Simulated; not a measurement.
A nudged elastic band was laid between two geometries of ClGeH$_{3}$OSn (7 atoms, charge 0, multiplicity 1).

These are results of RKS PBE-D4/def2-SVP, not measurements.

```yaml
movable_images: 7
climbing_image: yes
spring: 5.0 eV/Å²
optimiser: quadratic models (default)
start_path: through a guess of the saddle point
force_threshold: 0.05 eV/Å
iteration_limit: 60
end_points: relaxed
```

Initial state:

```xyz
7
Properties=species:S:1:pos:R:3
Cl -2.702 -1.192 0.700
Sn -0.436 -1.184 -0.062
O -0.185 0.715 -1.083
Ge 0.912 0.974 0.303
H -0.418 -2.320 -1.374
H 0.451 1.913 1.452
H 2.440 1.026 0.019
```

Final state:

```xyz
7
Properties=species:S:1:pos:R:3
Cl -2.310 -0.991 1.005
Sn -0.087 -1.179 0.075
O -0.038 1.077 -0.388
Ge 1.426 0.903 0.975
H -0.492 -1.710 -1.554
H -0.848 1.403 0.061
H 2.410 0.430 -0.220
```

**Question.** What changes between the two ends?

**Answer.** Bonds broken: Ge4–H6. Bonds formed: O3–H6.

**Question.** What energy profile does the band end with?

**Answer.** The forces met the threshold. The highest image is number 4 of 0 to 8, 164.0 kJ/mol above the first end and 246.5 kJ/mol above the last; the last end lies 82.6 kJ/mol below the first. A vibrational analysis at the climbing image gives one clearly imaginary mode, 1196i cm⁻¹: a first-order saddle point. The orbitals stay closed-shell, which can raise the energy where a bond breaks towards radicals; this wasn't checked here.

```tsv
image	path coordinate (Å)	energy (kJ/mol)	Ge4–H6 (Å)	O3–H6 (Å)
0	0.00	0.0	1.55	2.87
1	0.37	6.1	1.54	2.73
2	0.73	44.9	1.53	2.40
3	1.10	117.5	1.53	2.02
4	1.47	164.0	1.59	1.63
5	1.87	62.3	1.79	1.14
6	2.28	-37.9	2.15	0.98
7	2.68	-75.1	2.42	0.98
8	3.09	-82.6	2.50	0.98
```

**Question.** What is the geometry of the highest image?

**Answer.** 
```xyz
7
Properties=species:S:1:pos:R:3:forces:R:3
Cl -2.633 -1.263 0.868 0.00 0.00 0.00
Sn -0.433 -1.052 -0.022 0.00 0.01 0.00
O -0.211 0.884 -0.795 -0.01 0.00 -0.01
Ge 1.174 0.819 0.721 0.01 -0.01 0.00
H -0.341 -2.019 -1.448 0.00 0.00 0.00
H -0.099 1.755 0.576 0.00 0.00 0.00
H 2.603 0.807 0.054 0.00 0.00 0.00
```

**Question.** What are the harmonic wavenumbers there?

**Answer.** 1196i, 71, 90, 193, 229, 356, 444, 476, 525, 549, 572, 745, 1834, 1885, 1980 cm⁻¹.

Run time: 2.2 min on 2 threads of Arm Neoverse V2, with other jobs on the host, peak memory 0.15 GiB.
